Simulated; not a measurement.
`[F][Ga]([F])[CH2][SeH]` + H₂ → `[F][GaH][F]` + `C[SeH]` at 500 K and 1 bar (hydrogenolysis of a Ga–C bond).

Program: an electronic-structure code. Geometries: PBE0-D4/def2-TZVP. ΔE: electronic, gas phase. CCSD(T)/CBS is the MP2 limit (def2-TZVPP, def2-QZVPP) plus CCSD(T) − MP2 in def2-TZVPP, frozen cores. This one scheme is used for every species. For Ga, Se outer-core shells are correlated without core-valence functions, which leaves a few kJ/mol of doubt a bond. Scalar relativity is left out up to krypton. One conformer a species, not always the lowest.

| species | CCSD(T)/CBS energy (Eh) | H − E (kJ/mol) | S (J/(mol·K)) |
| --- | --- | --- | --- |
| `[F][Ga]([F])[CH2][SeH]` | -4564.17604 | 149.5 | 445.3 |
| H₂ | -1.17544 | 41.0 | 145.5 |
| `[F][GaH][F]` | -2124.20216 | 54.3 | 310.4 |
| `C[SeH]` | -2441.15625 | 142.1 | 299.3 |

H − E and S are ideal-gas, rigid-rotor, harmonic terms from PBE0-D4/def2-TZVP, for one conformer and one mirror image of each species. For small species the MP2-based limit differs from directly extrapolated CCSD(T) by up to some mEh (0.8 for H₂); such offsets cancel only in part. 1 Eh = 2625.50 kJ/mol, R = 8.31446 J/(mol·K).

By hand: ΔE, ΔH, ΔS and ΔG.

ΔE = (-2124.20216) + (-2441.15625) − (-4564.17604) − (-1.17544) = -0.00693 Eh = -18.2 kJ/mol. Δ(H − E) = 54.3 + 142.1 − 149.5 − 41.0 = 5.9, so ΔH = -12.3 kJ/mol. ΔS = 310.4 + 299.3 − 445.3 − 145.5 = 18.9 J/(mol·K). ΔG = -12.3 − 500 × (18.9)/1000 = -21.8 kJ/mol.

By hand: the equilibrium constant, and the temperature at which ΔG would vanish if ΔH and ΔS stayed fixed.

log₁₀ K = −ΔG/(RT ln 10) = 2.3. ΔH and −TΔS have one sign here, so there is no such temperature.

TΔS isn't small against ΔH here. A doubt of 5 kJ/mol in ΔE shifts log₁₀ K by 0.5 here. Other conformers and mirror images would add mixing entropy, several J/(mol·K) or more a flexible species. Modes under 60 cm⁻¹, often nearly free rotors, make the harmonic entropy too high. These are equilibria of isolated gas molecules and say nothing of rates. Largest T1 diagnostic: 0.015 (customary marks: 0.02 for closed shells, 0.045 for open ones).

Wall-clock times of runs on species here (2 to 8 atoms): PBE0-D4/def2-TZVPP single point (4 runs), 0.05 to 4.6 s each; PBE0-D4/def2-TZVP relaxation (4 runs), 0.15 s to 1.8 min each; CCSD(T)/def2-TZVPP single point (4 runs), 0.1 s to 5.2 min each; CCSD(T)/def2-QZVPP single point (2 runs), 0.15 to 33 s each; MP2/def2-QZVPP single point (2 runs), 9.5 to 29 s each; PBE0-D4/def2-TZVP vibrational analysis (4 runs), 0.15 s to 3.2 min each. They ran on 2 to 4 threads of Arm Neoverse V2 (where recorded). Some hosts were shared, and the program was a development build.
